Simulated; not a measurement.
Species: Mn3+. Configuration: [Ne] 3s2 3p4 3d6 (not the ground configuration).

Calculated with a radial shooting solver on a logarithmic mesh with Libxc functionals: non-relativistic Kohn-Sham, PBEsol, spin-polarised, spherical densities, point nucleus; open shells are filled with parallel spins first.

Energy parts (eV):
part                      energy
total                 -31135.212
kinetic                31109.465
electron-nucleus      -73195.370
Hartree                12300.594
exchange-correlation   -1349.902

Orbitals (lengths in bohr, moments of r in powers of bohr):
orbital  occ.  eigenvalue (eV)  <1/r>
1s up       1        -6412.922  24.50
1s down     1        -6411.988  24.51
2s up       1        -772.8878  5.218
2s down     1        -769.9690  5.229
2p up       3        -669.1524  5.172
2p down     3        -666.4421  5.181
3s up       1        -124.6480  1.665
3s down     1        -116.5236  1.646
3p up       3         -94.5536  1.551
3p down     1         -86.6496  1.528
3d up       5         -45.5487  1.273
3d down     1         -38.4846  1.223

The highest occupied level is 3d down at -38.485 eV. The electron density at the nucleus is 1.055e+04 e/bohr^3. Virial ratio -V/T = 2.00083. The density falls to 0.001 e/bohr^3 at r = 2.81 bohr. Spin moment in Bohr magnetons: 6. Summed over all electrons, <r^2> = 13.70 bohr^2, which gives a Langevin (diamagnetic) susceptibility term of -10.9 x 10^-6 cm^3/mol.

Run time: the run behind this took 0.16 s (wall time) on one thread (processor not recorded).
